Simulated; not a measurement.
Relaxations of different proposals for one formula. H6S2Si2. Multiplicity 1 throughout.

Method: PBE0/def2-TZVP, restricted as run.

```json
[
 {"": "A", "start": "[SiH3]S[SiH2]S", "first stationary point": "minimum", "final structure": "same bonds", "point group": "C1", "ΔE (kcal/mol)": "0.0"},
 {"": "B", "start": "[SiH3][SiH2]SS", "first stationary point": "minimum", "final structure": "same bonds", "point group": "C1", "ΔE (kcal/mol)": "37.4"},
 {"": "C", "start": "S[SiH2][SiH2]S", "first stationary point": "minimum", "final structure": "same bonds", "point group": "C1", "ΔE (kcal/mol)": "15.0"},
 {"": "D", "start": "[SiH3][SiH](S)S", "first stationary point": "minimum", "final structure": "same bonds", "point group": "Cs", "ΔE (kcal/mol)": "13.2"},
 {"": "E", "start": "[SiH3]SS[SiH3]", "first stationary point": "minimum", "final structure": "same bonds", "point group": "C2", "ΔE (kcal/mol)": "25.6"}
]
```

ΔE is the electronic energy of the final structure above the lowest one found. Bonds are judged by distance (1.2 times the sum of covalent radii, 1.32 for bridging hydrogen, 1.5 where pieces are held stiffly; atoms across a flat four-ring of two O, N, S or halogen bridges, and doubly bridged s-block atoms, are not joined). These are local relaxations, not a global search. Each isomer stands in the conformation that its start led to.
